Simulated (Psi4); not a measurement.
C5H5In, charge -1, doublet, at the geometry of the source list (a state made from the parent by changing its charge; the spin is typed, not shown lowest) (all electrons, no relativity) (a gas-phase anion, which may not be bound at this level). Base run: Psi4 1.11 with HF/STO-3G.

Psi4 was given this input:
```
memory 2 GB

molecule mol {
-1 2
  In    1.501800    0.151700   -1.546400
  C     0.369900   -1.040900    0.483500
  C    -0.638200   -0.901100   -0.483900
  C    -0.919200    0.469000   -0.623200
  C    -0.083900    1.174800    0.257200
  C     0.713800    0.241200    0.941200
  H     0.727000   -1.974500    0.893000
  H    -1.190700   -1.707400   -0.944100
  H    -1.723600    0.891100   -1.207500
  H    -0.135200    2.233100    0.466700
  H     1.378200    0.463100    1.763700
}

set basis sto-3g
set reference uhf
set scf_type pk
set stability_analysis check

energy('scf')
print_variables()
```

The bond that is stretched is that between atoms 10 and 5. A test that says stable can miss a lower solution.

Variants of this job, named by their change:

```json
[
 {"change": "base", "ΔE vs base (kcal/mol)": "0.000", "<S^2>": "0.770", "outcome": "converged"},
 {"change": "stability_analysis = follow; reference = uhf", "ΔE vs base (kcal/mol)": "0.000", "<S^2>": "0.770", "outcome": "converged"},
 {"change": "bond × 1.25", "ΔE vs base (kcal/mol)": "26.98", "<S^2>": "0.770", "outcome": "converged"},
 {"change": "stability_analysis = follow; reference = uhf; bond × 1.25", "ΔE vs base (kcal/mol)": "26.98", "<S^2>": "0.770", "outcome": "converged"},
 {"change": "bond × 1.5", "ΔE vs base (kcal/mol)": "-", "<S^2>": "-", "outcome": "not converged"},
 {"change": "stability_analysis = follow; reference = uhf; bond × 1.5", "ΔE vs base (kcal/mol)": "-", "<S^2>": "-", "outcome": "not converged"},
 {"change": "bond × 1.8", "ΔE vs base (kcal/mol)": "64.7", "<S^2>": "0.754", "outcome": "converged"},
 {"change": "stability_analysis = follow; reference = uhf; bond × 1.8", "ΔE vs base (kcal/mol)": "64.7", "<S^2>": "0.754", "outcome": "converged"},
 {"change": "bond × 2.2", "ΔE vs base (kcal/mol)": "65.4", "<S^2>": "0.751", "outcome": "converged"},
 {"change": "stability_analysis = follow; reference = uhf; bond × 2.2", "ΔE vs base (kcal/mol)": "65.4", "<S^2>": "0.751", "outcome": "converged"},
 {"change": "bond × 3.0", "ΔE vs base (kcal/mol)": "68.1", "<S^2>": "0.750", "outcome": "converged"},
 {"change": "stability_analysis = follow; reference = uhf; bond × 3.0", "ΔE vs base (kcal/mol)": "68.1", "<S^2>": "0.750", "outcome": "converged"}
]
```

A gas-phase anion may not be bound at this level; its values then depend on the basis.

On stretching, the SCF can end on different states; <S^2> shows the spin contamination of each.
